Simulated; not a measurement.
Nudged elastic band run: BH7O2Si

Input file:

```yaml
crystal:
  periodic: [false, false, false]
  atoms:
    - { symbol: B, position_ang: [0.02956, 0.096546, 0.164488] }
    - { symbol: H, position_ang: [-0.276621, -0.796578, 0.936017] }
    - { symbol: H, position_ang: [1.144815, 0.077093, -0.306154] }
    - { symbol: O, position_ang: [-1.038715, 0.433096, -0.835627] }
    - { symbol: H, position_ang: [-1.755342, -0.227282, -0.783226] }
    - { symbol: O, position_ang: [-0.136684, 1.509957, 0.932969] }
    - { symbol: Si, position_ang: [-1.683428, 2.160771, 0.295095] }
    - { symbol: H, position_ang: [-2.959687, 1.392126, 0.481122] }
    - { symbol: H, position_ang: [-1.78086, 3.209033, 1.388154] }
    - { symbol: H, position_ang: [-1.5716, 2.94538, -0.965659] }
    - { symbol: H, position_ang: [0.026061, 1.581458, 1.894419] }
basis:
  gaussian: { orbitals: "6-31G*" }
hamiltonian:
  xc: pbe
  dispersion: d4
neb:
  order_check: false
  images: 7
  f_tol: 0.05
  max_iterations: 60
  optimiser: lbfgs
  climbing: true
  final_atoms:
    - { symbol: B, position_ang: [-0.34832514, 0.32290626, -0.61143673] }
    - { symbol: H, position_ang: [0.5148208, 0.50848925, 2.96700641] }
    - { symbol: H, position_ang: [0.70212415, -0.18712721, -0.92300634] }
    - { symbol: O, position_ang: [-1.53166854, -0.37826395, -0.61718023] }
    - { symbol: H, position_ang: [-1.39391571, -1.30319402, -0.89486302] }
    - { symbol: O, position_ang: [-0.36525503, 1.64048682, -0.24124909] }
    - { symbol: Si, position_ang: [-1.73855885, 2.52402514, 0.20805569] }
    - { symbol: H, position_ang: [-2.76364314, 2.53017035, -0.88544171] }
    - { symbol: H, position_ang: [-2.34301422, 1.97987413, 1.46691536] }
    - { symbol: H, position_ang: [-1.2619721, 3.92152737, 0.44841598] }
    - { symbol: H, position_ang: [0.52690678, 0.82270586, 2.28438168] }
  initial_path:
    images:
      - { positions_ang: [[0.02956, 0.096546, 0.164488], [-0.276621, -0.796578, 0.936017], [1.144815, 0.077093, -0.306154], [-1.038715, 0.433096, -0.835627], [-1.755342, -0.227282, -0.783226], [-0.136684, 1.509957, 0.932969], [-1.683428, 2.160771, 0.295095], [-2.959687, 1.392126, 0.481122], [-1.78086, 3.209033, 1.388154], [-1.5716, 2.94538, -0.965659], [0.026061, 1.581458, 1.894419]] }
      - { positions_ang: [[0.02403452, 0.07258116, 0.12875065], [-0.20169505, -0.5866671, 1.09223177], [1.1165671, 0.05622793, -0.37559573], [-1.08420596, 0.31738259, -0.79433543], [-1.74658614, -0.38920509, -0.69580203], [-0.15650125, 1.53784657, 0.82938072], [-1.67310285, 2.24391676, 0.30880155], [-2.88425969, 1.45660294, 0.29250825], [-1.86266986, 3.13788598, 1.45727836], [-1.52902768, 3.12508517, -0.84634501], [-0.00505413, 1.40994307, 1.8047249]] }
      - { positions_ang: [[0.01850904, 0.04861633, 0.0930133], [-0.12676909, -0.37675619, 1.24844654], [1.08831919, 0.03536286, -0.44503745], [-1.12969692, 0.20166919, -0.75304386], [-1.73783027, -0.55112817, -0.60837806], [-0.1763185, 1.56573614, 0.72579244], [-1.66277771, 2.32706252, 0.32250811], [-2.80883238, 1.52107988, 0.1038945], [-1.94447971, 3.06673896, 1.52640272], [-1.48645537, 3.30479034, -0.72703102], [-0.03616927, 1.23842815, 1.7150308]] }
      - { positions_ang: [[0.01298356, 0.02465149, 0.05727595], [-0.05184314, -0.16684529, 1.40466131], [1.06007129, 0.01449778, -0.51447918], [-1.17518789, 0.08595578, -0.71175229], [-1.72907441, -0.71305126, -0.5209541], [-0.19613575, 1.59362572, 0.62220416], [-1.65245256, 2.41020827, 0.33621466], [-2.73340507, 1.58555682, -0.08471925], [-2.02628957, 2.99559195, 1.59552707], [-1.44388305, 3.48449551, -0.60771704], [-0.0672844, 1.06691322, 1.6253367]] }
      - { positions_ang: [[0.00745808, 0.00068665, 0.02153859], [0.02308281, 0.04306561, 1.56087608], [1.03182339, -0.00636729, -0.5839209], [-1.22067885, -0.02975763, -0.67046072], [-1.72031855, -0.87497434, -0.43353013], [-0.215953, 1.62151529, 0.51861588], [-1.64212741, 2.49335403, 0.34992122], [-2.65797776, 1.65003377, -0.273333], [-2.10809942, 2.92444493, 1.66465143], [-1.40131074, 3.66420068, -0.48840305], [-0.09839953, 0.8953983, 1.5356426]] }
      - { positions_ang: [[-0.08148773, 0.08124155, -0.13670524], [0.14601731, 0.15942152, 1.91240866], [0.94939858, -0.05155727, -0.66869226], [-1.29842627, -0.11688421, -0.6571406], [-1.63871784, -0.98202926, -0.54886335], [-0.25327851, 1.62625817, 0.32864964], [-1.66623527, 2.50102181, 0.31445483], [-2.68439411, 1.87006791, -0.42636017], [-2.16682812, 2.68830223, 1.61521741], [-1.36647608, 3.72853235, -0.25419829], [0.05792704, 0.87722519, 1.72282737]] }
      - { positions_ang: [[-0.17043353, 0.16179646, -0.29494907], [0.2689518, 0.27577743, 2.26394125], [0.86697377, -0.09674725, -0.75346362], [-1.37617369, -0.20401079, -0.64382048], [-1.55711713, -1.08908418, -0.66419658], [-0.29060402, 1.63100105, 0.1386834], [-1.69034313, 2.50868958, 0.27898845], [-2.71081045, 2.09010206, -0.57938735], [-2.22555682, 2.45215953, 1.5657834], [-1.33164142, 3.79286403, -0.01999353], [0.21425362, 0.85905208, 1.91001214]] }
      - { positions_ang: [[-0.25937934, 0.24235136, -0.4531929], [0.3918863, 0.39213334, 2.61547383], [0.78454896, -0.14193723, -0.83823498], [-1.45392112, -0.29113737, -0.63050035], [-1.47551642, -1.1961391, -0.7795298], [-0.32792953, 1.63574394, -0.05128285], [-1.71445099, 2.51635736, 0.24352207], [-2.73722679, 2.31013621, -0.73241453], [-2.28428552, 2.21601683, 1.51634938], [-1.29680676, 3.8571957, 0.21421122], [0.3705802, 0.84087897, 2.09719691]] }
      - { positions_ang: [[-0.34832514, 0.32290626, -0.61143673], [0.5148208, 0.50848925, 2.96700641], [0.70212415, -0.18712721, -0.92300634], [-1.53166854, -0.37826395, -0.61718023], [-1.39391571, -1.30319402, -0.89486302], [-0.36525503, 1.64048682, -0.24124909], [-1.73855885, 2.52402514, 0.20805569], [-2.76364314, 2.53017035, -0.88544171], [-2.34301422, 1.97987413, 1.46691536], [-1.2619721, 3.92152737, 0.44841598], [0.52690678, 0.82270586, 2.28438168]] }
```

Command:

```bash
$ dft run input.yaml --threads 1 --pin off --max-ram 2048MiB --backend cpu --events-out ev --progress --plain --runs-dir out
```

Output, in part (warnings, iteration lines):

```
NEB end point (image 0): max|allowed force component| = 1.190e-2 eV/Å (the criterion of neb.relax_end_points is 1.000e-2)
NEB end point (image 8): max|allowed force component| = 2.031e-2 eV/Å (the criterion of neb.relax_end_points is 1.000e-2)
NEB iter   1: max|band force component| = 6.482e0 eV/Å  barrier→ = 2.7019 eV  barrier← = 3.9185 eV  Δτ_max = 0.0939 Å  (224 SCF iters)
NEB iter   2: max|band force component| = 4.400e0 eV/Å  barrier→ = 2.1034 eV  barrier← = 3.3200 eV  Δτ_max = 0.1334 Å  (199 SCF iters)
NEB iter   3: max|band force component| = 3.587e0 eV/Å  barrier→ = 1.6555 eV  barrier← = 2.8721 eV  Δτ_max = 0.0644 Å  (200 SCF iters)
NEB iter   4: max|band force component| = 2.130e0 eV/Å  barrier→ = 1.5035 eV  barrier← = 2.7201 eV  Δτ_max = 0.0693 Å  (192 SCF iters)
NEB iter   5: max|band force component| = 1.039e0 eV/Å  barrier→ = 1.4423 eV  barrier← = 2.6590 eV  Δτ_max = 0.0511 Å  (193 SCF iters)
NEB iter   6: max|band force component| = 1.269e0 eV/Å  barrier→ = 1.3550 eV  barrier← = 2.5716 eV  Δτ_max = 0.0247 Å  (192 SCF iters)
NEB iter   7: max|band force component| = 1.310e0 eV/Å  barrier→ = 1.3072 eV  barrier← = 2.5238 eV  Δτ_max = 0.0210 Å  (196 SCF iters)
NEB iter   8: max|band force component| = 9.325e-1 eV/Å  barrier→ = 1.2690 eV  barrier← = 2.4856 eV  Δτ_max = 0.0393 Å  (191 SCF iters)
NEB iter   9: max|band force component| = 1.837e0 eV/Å  barrier→ = 1.1821 eV  barrier← = 2.3987 eV  Δτ_max = 0.0342 Å  (196 SCF iters)
NEB iter  10: max|band force component| = 1.442e0 eV/Å  barrier→ = 1.1558 eV  barrier← = 2.3725 eV  Δτ_max = 0.0073 Å  (190 SCF iters)
NEB iter  11: max|band force component| = 9.288e-1 eV/Å  barrier→ = 1.1360 eV  barrier← = 2.3526 eV  Δτ_max = 0.1598 Å  (165 SCF iters)
NEB iter  12: max|band force component| = 3.201e0 eV/Å  barrier→ = 0.6900 eV  barrier← = 1.9066 eV  Δτ_max = 0.0488 Å  (195 SCF iters)
NEB iter  13: max|band force component| = 1.340e0 eV/Å  barrier→ = 0.6610 eV  barrier← = 1.8776 eV  Δτ_max = 0.0114 Å  (195 SCF iters)
NEB iter  14: max|band force component| = 1.646e0 eV/Å  barrier→ = 0.6552 eV  barrier← = 1.8718 eV  CI = image 4  Δτ_max = 0.0241 Å  (164 SCF iters)
NEB iter  15: max|band force component| = 1.583e0 eV/Å  barrier→ = 0.7434 eV  barrier← = 1.9601 eV  CI = image 4  Δτ_max = 0.2000 Å  (167 SCF iters)
NEB iter  16: max|band force component| = 3.029e0 eV/Å  barrier→ = 1.4067 eV  barrier← = 2.6234 eV  CI = image 4  Δτ_max = 0.0595 Å  (201 SCF iters)
NEB iter  17: max|band force component| = 2.519e0 eV/Å  barrier→ = 1.3216 eV  barrier← = 2.5383 eV  CI = image 4  Δτ_max = 0.0138 Å  (191 SCF iters)
NEB iter  18: max|band force component| = 1.221e0 eV/Å  barrier→ = 1.2885 eV  barrier← = 2.5051 eV  CI = image 4  Δτ_max = 0.0576 Å  (171 SCF iters)
NEB iter  19: max|band force component| = 1.030e0 eV/Å  barrier→ = 1.2042 eV  barrier← = 2.4208 eV  CI = image 4  Δτ_max = 0.0543 Å  (195 SCF iters)
NEB iter  20: max|band force component| = 1.318e0 eV/Å  barrier→ = 1.1799 eV  barrier← = 2.3965 eV  CI = image 4  Δτ_max = 0.0192 Å  (190 SCF iters)
NEB iter  21: max|band force component| = 7.716e-1 eV/Å  barrier→ = 1.1704 eV  barrier← = 2.3870 eV  CI = image 4  Δτ_max = 0.0052 Å  (173 SCF iters)
NEB iter  22: max|band force component| = 5.930e-1 eV/Å  barrier→ = 1.1669 eV  barrier← = 2.3835 eV  CI = image 4  Δτ_max = 0.0486 Å  (164 SCF iters)
NEB iter  23: max|band force component| = 4.780e-1 eV/Å  barrier→ = 1.1642 eV  barrier← = 2.3808 eV  CI = image 4  Δτ_max = 0.0531 Å  (196 SCF iters)
NEB iter  24: max|band force component| = 6.887e-1 eV/Å  barrier→ = 1.1576 eV  barrier← = 2.3742 eV  CI = image 4  Δτ_max = 0.0129 Å  (195 SCF iters)
NEB iter  25: max|band force component| = 4.395e-1 eV/Å  barrier→ = 1.1445 eV  barrier← = 2.3611 eV  CI = image 4  Δτ_max = 0.0089 Å  (188 SCF iters)
NEB iter  26: max|band force component| = 2.495e-1 eV/Å  barrier→ = 1.1377 eV  barrier← = 2.3543 eV  CI = image 4  Δτ_max = 0.0237 Å  (177 SCF iters)
NEB iter  27: max|band force component| = 4.041e-1 eV/Å  barrier→ = 1.1327 eV  barrier← = 2.3493 eV  CI = image 4  Δτ_max = 0.0077 Å  (200 SCF iters)
NEB iter  28: max|band force component| = 2.470e-1 eV/Å  barrier→ = 1.1287 eV  barrier← = 2.3453 eV  CI = image 4  Δτ_max = 0.0079 Å  (179 SCF iters)
NEB iter  29: max|band force component| = 3.136e-1 eV/Å  barrier→ = 1.1256 eV  barrier← = 2.3423 eV  CI = image 4  Δτ_max = 0.0049 Å  (175 SCF iters)
NEB iter  30: max|band force component| = 1.667e-1 eV/Å  barrier→ = 1.1239 eV  barrier← = 2.3405 eV  CI = image 4  Δτ_max = 0.0079 Å  (168 SCF iters)
NEB iter  31: max|band force component| = 4.030e-1 eV/Å  barrier→ = 1.1210 eV  barrier← = 2.3376 eV  CI = image 4  Δτ_max = 0.0070 Å  (173 SCF iters)
NEB iter  32: max|band force component| = 3.026e-1 eV/Å  barrier→ = 1.1194 eV  barrier← = 2.3360 eV  CI = image 4  Δτ_max = 0.0041 Å  (167 SCF iters)
NEB iter  33: max|band force component| = 3.250e-1 eV/Å  barrier→ = 1.1176 eV  barrier← = 2.3342 eV  CI = image 4  Δτ_max = 0.0049 Å  (151 SCF iters)
NEB iter  34: max|band force component| = 1.791e-1 eV/Å  barrier→ = 1.1162 eV  barrier← = 2.3328 eV  CI = image 4  Δτ_max = 0.0074 Å  (157 SCF iters)
NEB iter  35: max|band force component| = 4.324e-1 eV/Å  barrier→ = 1.1130 eV  barrier← = 2.3296 eV  CI = image 4  Δτ_max = 0.0074 Å  (168 SCF iters)
NEB iter  36: max|band force component| = 3.214e-1 eV/Å  barrier→ = 1.1114 eV  barrier← = 2.3280 eV  CI = image 4  Δτ_max = 0.0040 Å  (168 SCF iters)
NEB iter  37: max|band force component| = 3.216e-1 eV/Å  barrier→ = 1.1096 eV  barrier← = 2.3262 eV  CI = image 4  Δτ_max = 0.0049 Å  (145 SCF iters)
NEB iter  38: max|band force component| = 1.944e-1 eV/Å  barrier→ = 1.1080 eV  barrier← = 2.3246 eV  CI = image 4  Δτ_max = 0.0084 Å  (158 SCF iters)
NEB iter  39: max|band force component| = 4.767e-1 eV/Å  barrier→ = 1.1041 eV  barrier← = 2.3208 eV  CI = image 4  Δτ_max = 0.0082 Å  (168 SCF iters)
NEB iter  40: max|band force component| = 3.483e-1 eV/Å  barrier→ = 1.1024 eV  barrier← = 2.3190 eV  CI = image 4  Δτ_max = 0.0039 Å  (169 SCF iters)
NEB iter  41: max|band force component| = 3.141e-1 eV/Å  barrier→ = 1.1005 eV  barrier← = 2.3172 eV  CI = image 4  Δτ_max = 0.2000 Å  (142 SCF iters)
NEB iter  42: max|band force component| = 1.632e0 eV/Å  barrier→ = 1.1089 eV  barrier← = 2.3256 eV  CI = image 4  Δτ_max = 0.0346 Å  (197 SCF iters)
NEB iter  43: max|band force component| = 4.228e-1 eV/Å  barrier→ = 1.0196 eV  barrier← = 2.2363 eV  CI = image 4  Δτ_max = 0.0079 Å  (195 SCF iters)
NEB iter  44: max|band force component| = 2.575e-1 eV/Å  barrier→ = 1.0149 eV  barrier← = 2.2315 eV  CI = image 4  Δτ_max = 0.0169 Å  (162 SCF iters)
NEB iter  45: max|band force component| = 4.342e-1 eV/Å  barrier→ = 1.0136 eV  barrier← = 2.2302 eV  CI = image 4  Δτ_max = 0.0078 Å  (174 SCF iters)
NEB iter  46: max|band force component| = 1.887e-1 eV/Å  barrier→ = 1.0093 eV  barrier← = 2.2259 eV  CI = image 4  Δτ_max = 0.0078 Å  (157 SCF iters)
NEB iter  47: max|band force component| = 2.240e-1 eV/Å  barrier→ = 1.0080 eV  barrier← = 2.2246 eV  CI = image 4  Δτ_max = 0.0046 Å  (159 SCF iters)
NEB iter  48: max|band force component| = 2.048e-1 eV/Å  barrier→ = 1.0056 eV  barrier← = 2.2223 eV  CI = image 4  Δτ_max = 0.0131 Å  (153 SCF iters)
NEB iter  49: max|band force component| = 3.963e-1 eV/Å  barrier→ = 1.0042 eV  barrier← = 2.2209 eV  CI = image 4  Δτ_max = 0.0066 Å  (168 SCF iters)
NEB iter  50: max|band force component| = 1.471e-1 eV/Å  barrier→ = 1.0009 eV  barrier← = 2.2175 eV  CI = image 4  Δτ_max = 0.0063 Å  (152 SCF iters)
NEB iter  51: max|band force component| = 2.060e-1 eV/Å  barrier→ = 1.0000 eV  barrier← = 2.2167 eV  CI = image 4  Δτ_max = 0.0038 Å  (158 SCF iters)
NEB iter  52: max|band force component| = 1.630e-1 eV/Å  barrier→ = 0.9983 eV  barrier← = 2.2149 eV  CI = image 4  Δτ_max = 0.0110 Å  (148 SCF iters)
NEB iter  53: max|band force component| = 3.509e-1 eV/Å  barrier→ = 0.9972 eV  barrier← = 2.2139 eV  CI = image 4  Δτ_max = 0.0057 Å  (169 SCF iters)
NEB iter  54: max|band force component| = 1.367e-1 eV/Å  barrier→ = 0.9947 eV  barrier← = 2.2113 eV  CI = image 4  Δτ_max = 0.0061 Å  (148 SCF iters)
NEB iter  55: max|band force component| = 2.064e-1 eV/Å  barrier→ = 0.9941 eV  barrier← = 2.2107 eV  CI = image 4  Δτ_max = 0.0036 Å  (157 SCF iters)
NEB iter  56: max|band force component| = 1.443e-1 eV/Å  barrier→ = 0.9925 eV  barrier← = 2.2092 eV  CI = image 4  Δτ_max = 0.0095 Å  (146 SCF iters)
NEB iter  57: max|band force component| = 3.065e-1 eV/Å  barrier→ = 0.9919 eV  barrier← = 2.2085 eV  CI = image 4  Δτ_max = 0.0048 Å  (166 SCF iters)
NEB iter  58: max|band force component| = 1.289e-1 eV/Å  barrier→ = 0.9899 eV  barrier← = 2.2065 eV  CI = image 4  Δτ_max = 0.0063 Å  (143 SCF iters)
NEB iter  59: max|band force component| = 2.123e-1 eV/Å  barrier→ = 0.9896 eV  barrier← = 2.2062 eV  CI = image 4  Δτ_max = 0.0036 Å  (158 SCF iters)
NEB iter  60: max|band force component| = 1.294e-1 eV/Å  barrier→ = 0.9881 eV  barrier← = 2.2047 eV  CI = image 4  Δτ_max = 0.0081 Å  (144 SCF iters)
Error: NEB band did not converge after 60 iterations: max|band force component| = 1.29e-1 eV/Å (threshold 5.0e-2); raise `neb.max_iterations` in a new run, which can start from the last band evaluated (`neb.initial_path`, with `crystal.atoms` and `neb.final_atoms` set to its first and last images), …
```

The run ended unconverged. The band didn't meet its force threshold, so its energies are provisional: the largest band force was still 0.13 eV/Å, and over the last iterations the top stayed at 0.99 eV. The orbitals stay closed-shell, which can raise the energy where a bond breaks towards radicals; this wasn't checked here.

Final band (atoms are numbered from 1 in the order of the input):

| image | path coordinate (Å) | energy (eV) | B1–H2 (Å) | O6–H11 (Å) | H2–H11 (Å) |
| --- | --- | --- | --- | --- | --- |
| 0 | 0.00 | 0.00 | 1.22 | 0.98 | 2.58 |
| 1 | 0.75 | 0.08 | 1.22 | 0.98 | 2.49 |
| 2 | 1.50 | 0.11 | 1.22 | 0.98 | 2.34 |
| 3 | 2.24 | 0.22 | 1.23 | 0.98 | 1.79 |
| 4 | 2.97 | 0.99 | 1.38 | 1.26 | 1.03 |
| 5 | 4.03 | -0.35 | 2.06 | 2.01 | 0.76 |
| 6 | 5.08 | -1.10 | 2.64 | 2.47 | 0.75 |
| 7 | 6.11 | -1.19 | 3.13 | 2.55 | 0.75 |
| 8 | 7.13 | -1.22 | 3.69 | 2.80 | 0.75 |

The run took 18 min on 1 thread of Arm Neoverse V1 (shared host), peak memory 0.12 GiB.
